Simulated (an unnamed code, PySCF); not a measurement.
Lewis adduct: BGeH5 (SMILES [BH2][GeH3]) (first 7 atoms) with H2O (SMILES O); geometry from B3LYP-D3(BJ)/def2-TZVP, rigid monomers moved along the line of their centres of mass till B1···O8 is 2.30 Å.
(charge 0, multiplicity 1):
```xyz
10

B      1.2228     0.2876     0.8022
Ge    -0.6192    -0.0185    -0.1290
H      2.0332    -0.5662     0.5876
H      1.6274     1.4131     0.7644
H     -0.5644     0.0266    -1.6702
H     -1.2459    -1.3967     0.2370
H     -1.7065     1.0102     0.2943
O      1.2449     0.0911     3.0899
H      0.8738    -0.7853     3.2652
H      0.6093     0.7460     3.4107
```

Interaction energies are E(AB) − E(A) − E(B) at the monomers' geometry in the complex; basis-set methods are counterpoise corrected.

Frozen-core correlation. Filled d and f shells under p-block atoms count as core. CBS(a, b) extrapolates the correlation energy as X⁻³ and adds the Hartree–Fock energy of set b.

Run with the unnamed code (Gaussian basis) for Hartree–Fock, density functionals and correlated methods; PySCF for the dispersion terms. Each number belongs to the level named beside it.

PBE/def2-TZVPPD gives -14.54 kcal/mol for the interaction energy.

**Question.** Where do these levels fall relative to PBE: PBE-D3(BJ)/def2-TZVPPD, r2SCAN/def2-TZVPPD, B3LYP/def2-TZVPPD, wB97M-V/def2-TZVPPD, MP2/CBS(aug-cc-pVDZ, aug-cc-pVTZ), MP2/CBS(aug-cc-pVDZ, aug-cc-pVTZ) + ΔCCSD(T)/aug-cc-pVDZ.

**Answer.** PBE-D3(BJ)/def2-TZVPPD -1.02; r2SCAN/def2-TZVPPD -0.61; B3LYP/def2-TZVPPD 2.47; wB97M-V/def2-TZVPPD 0.27; MP2/CBS(aug-cc-pVDZ, aug-cc-pVTZ) 1.07; MP2/CBS(aug-cc-pVDZ, aug-cc-pVTZ) + ΔCCSD(T)/aug-cc-pVDZ 1.39 kcal/mol. 4 of 6 lie above PBE; the widest gap is to B3LYP/def2-TZVPPD.

The unnamed code is an electronic-structure program.
